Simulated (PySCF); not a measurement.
# From a computed spectrum to the compound

A species of 7 atoms with charge 0 has these harmonic modes (PBE0, small Gaussian bases with core potentials, PySCF 2.14.0):

```tsv
cm⁻¹	km/mol	symmetry
17	3.6	a1
63	0.0	a2
65	1.8	b2
65	26.7	b1
95	19.5	a1
244	18.2	a1
261	151.2	b2
517	1.3	b2
518	15.3	a1
519	0.0	a2
520	16.8	b1
947	5.8	b2
948	0.0	a1
2117	3137.1	b2
2144	365.4	a1
```

Q: Which species is it, and in which structure?

A: Yb(NCS)2 (singlet):
```xyz
7

Yb    0.0000    0.0000   -0.6424
N     2.0167    0.0000    0.2511
C     3.1133    0.0000    0.7332
S     4.5743    0.0000    1.3622
N    -2.0167    0.0000    0.2511
C    -3.1133    0.0000    0.7332
S    -4.5743    0.0000    1.3622
```
Ideal gas at 298.15 K and 1 bar: S = 430.4 J/(mol K), Cp = 113.2 J/(mol K), H − H(0 K) = 25.6 kJ/mol (rigid rotor, harmonic modes, spin degeneracy alone; the modes under 60 cm⁻¹ make these uncertain). 
 The answer isn't unique; the calculation gave this one.

Cost: the PySCF run behind this (7 atoms in its input) took 6.7 min on 4 threads of Intel Xeon at 2.5 GHz (Skylake/Cascade Lake). The host was shared with other jobs, which can slow a run.
